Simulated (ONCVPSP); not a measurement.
Potentials for Pu compared

Generated with ld1.x 7.5 (TM, RRKJ, ultrasoft, PAW), atompaw 4.2 or ONCVPSP 4.0.1. The cutoff is in Ry: for ld1.x and atompaw files where the sum of valence levels is converged to 10 mRy in a Bessel basis, for ONCV files where the hardest occupied wave has 1 mHa per electron of residual kinetic energy. The error is the largest all-electron minus pseudo excitation energy over each file’s own test configurations (ionisations up to +4, promotions, holes and added fractions of an electron), all of which were solved. The labels leave out finer settings (local radius, basis sizes, second energies), which also bear on the numbers. Spin-polarised tests are not counted. The rows are a selection from randomly drawn settings: files with unsolved tests, undetermined cutoffs or missed reference levels are left out.

A true bound ghost makes a file unfit for plane-wave use even where its test errors are small: the radial tests pick states by their node count and pass the ghost by.

```tsv
potential	cutoff (Ry)	largest error (meV)	bound ghosts
ONCV, revPBE, scalar-relativistic, rc 2.20/2.20/2.55/1.50 (spdf), local smoothed, core correction no, reference 5f5 6s2 6p6 6d1 7s2, qcut 5.3/7.7/3.9/13.6, projectors 2/1/1/3	117	-61	none
ONCV, PBE, scalar-relativistic, rc 1.50/1.95/1.80/1.50 (spdf), local f, core correction yes, reference 5f6 6s2 6p6, qcut 3.8/4.8/4.7/11.8, projectors 2/2/3/0	147	+12	s, p, d
ONCV, PBE, fully relativistic, rc 2.35/2.90/2.80/1.45 (spdf), local smoothed, core correction no, reference 5f5.5 6s2 6p6 6d0.5 7s2, qcut 4.1/5.8/4.1/13, projectors 3/1/2/2	118	+67	p3/2
ONCV, LDA (Perdew-Zunger), non-relativistic, rc 2.95/2.25/2.55/1.40 (spdf), local smoothed, core correction yes, reference 5f6 6s2 6p6 7s1, qcut 5.3/4.8/4.4/10, projectors 2/3/3/3	90	-47	s
ONCV, PW91, scalar-relativistic, rc 2.40/2.35/2.55/1.55 (spdf), local smoothed, core correction yes, reference 5f6 6s2 6p6 7s1.75 7p0.25, qcut 5.8/6/3.7/10.7, projectors 3/2/2/3	88	-15	none
```

Question: Fill in the row for Pu: ONCV, PBEsol, fully relativistic, rc 2.40/1.70/2.40/1.35 (spdf), local smoothed, core correction no, reference 5f6 6s2 6p6 7s1, qcut 6/5.2/3.5/11.7, projectors 2/2/3/2.

Answer: cutoff 109 Ry, largest error -22 meV, bound ghosts: none.

Timing: 6 timed runs behind this needed 6.5 to 14 s of wall time each (median 11 s), on one thread (processor not recorded).
